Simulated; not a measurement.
## Ligand exchange: C3H4AlF + Ti(CH3)2F2 → C2HAlF2 + Ti(CH3)3F

Species: C3H4AlF `C#[C][Al]([CH3])[F]`, singlet; Ti(CH3)2F2, singlet; C2HAlF2 `C#[C][Al]([F])[F]`, singlet; Ti(CH3)3F, singlet. The partners trade CH3 for F: Al–CH3 and Ti–F bonds give way to Al–F and Ti–CH3.

Shapes, held fixed at every level: PBE0-D4/def2-TZVP. Programs: an electronic-structure code. Electronic energies: no zero-point or thermal term.

```csv
level,kind,ΔE (kJ/mol),less CCSD(T)/def2-TZVPP,core time (sum over the molecules)
HF/def2-SVP,Hartree–Fock,+51.7,+7.0,–
PBE-D4/def2-TZVPP,GGA,+60.4,+15.7,46 s
r2SCAN-D4/def2-TZVPP,meta-GGA,+53.7,+9.0,69 s
B3LYP-D4/def2-TZVPP,global hybrid,+49.3,+4.6,73 s
PBE0-D4/def2-TZVPP,global hybrid,+53.9,+9.2,44 s
MP2/def2-SVP,perturbation theory,+54.7,+10.0,–
CCSD(T)/def2-SVP,coupled cluster or CI,+56.9,+12.2,2.3 min
CCSD(T)/def2-TZVPP,coupled cluster or CI,+44.7,0.0,72 min
```

The highest level, CCSD(T)/def2-TZVPP, gives ΔE = +44.7 kJ/mol; the levels span +44.7 to +60.4. The column of differences is taken from that level and isn't an error. No measured value is set beside it here. Outer-core shells of Ti are correlated in most correlated rows, in sets that cover them unevenly. CCSD(T)/def2-TZVPP lies outside the range of all other levels here, so it shouldn't be taken on trust. Core time is wall time times threads, on shared x86 and Arm servers, and rough.

Timing: 27 timed runs behind this (inputs of 6 to 14 atoms) took 2.2 s to 7.6 min of wall time each (median 4.5 s), on 2 to 8 threads of Arm Neoverse V1 (where recorded). Among them: PBE-D4/def2-TZVPP single point (4 runs), 2.2 to 3.8 s each; CCSD(T)/def2-TZVPP single point (4 runs), 52 s to 7.6 min each. This isn't a like-for-like benchmark. Some hosts were shared with other jobs. The program was a development build.
